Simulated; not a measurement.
The numbers below are computed, except where a source is named.
All-electron atom: Ta4+ in [Xe] 4f14 5d1.

Code: a radial shooting solver on a logarithmic mesh with Libxc functionals. Model: Dirac Kohn-Sham, PBE, spin-unpolarised, spherical densities, finite nucleus; open shells are shared between the two j in proportion to 2j + 1; Fermi nuclear charge, rms radius 5.3507 fm.

Energy parts (eV):
total: -425057.78
kinetic: 476960.77
electron-nucleus: -1057054.63
Hartree: 163638.06
exchange-correlation: -8601.97

Orbitals (lengths in bohr, moments of r in powers of bohr; <r^-3> diverges for s and p1/2; r(90%) holds 90 % of the orbital's charge):
orbital,occ.,eigenvalue (eV),r(90%),<r>,<r^-3>
1s1/2,2,-67296.71,0.0340,0.01867,-
2s1/2,2,-11590.41,0.122,0.07835,-
2p1/2,2,-11080.86,0.108,0.06487,-
2p3/2,4,-9810.711,0.118,0.07271,15570
3s1/2,2,-2687.579,0.300,0.2043,-
3p1/2,2,-2460.638,0.292,0.1942,-
3p3/2,4,-2187.187,0.312,0.2088,3503
3d3/2,4,-1803.298,0.285,0.1829,604.2
3d5/2,6,-1743.731,0.291,0.1874,516.3
4s1/2,2,-581.5641,0.659,0.4587,-
4p1/2,2,-487.9188,0.676,0.4645,-
4p3/2,4,-424.9779,0.724,0.4976,806.5
4d3/2,4,-270.9471,0.775,0.5165,121.3
4d5/2,6,-259.3848,0.793,0.5280,101.5
5s1/2,2,-114.6598,1.57,1.092,-
5p1/2,2,-87.1407,1.74,1.198,-
5p3/2,4,-77.9881,1.87,1.291,115.9
4f5/2,6,-67.9684,1.05,0.6295,17.84
4f7/2,8,-65.9776,1.07,0.6397,17.00
5d3/2,0.4,-41.6740,2.57,1.714,10.09
5d5/2,0.6,-40.7306,2.62,1.752,8.393

The highest occupied level is 5d5/2 at -40.731 eV. The electron density at the nucleus is 1.313e+06 e/bohr^3. The density falls to 0.001 e/bohr^3 at r = 3.07 bohr. For comparison, the ionisation energy in NIST's Atomic Spectra Database is 48.27 eV (semi-empirical). In exact Kohn-Sham theory the highest level is minus the ionisation energy, but local and semilocal functionals leave it too shallow, through self-interaction and a potential that decays too fast; potentials with the right tail come closer. Summed over all electrons, <r^2> = 30.14 bohr^2, which gives a Langevin (diamagnetic) susceptibility term of -23.9 x 10^-6 cm^3/mol.

Beside tabulated values, note that spin-unpolarised runs miss the spin-polarisation part of the exchange energy of open shells.

Cost: the calculation behind this took 0.22 s on one thread (processor not recorded).
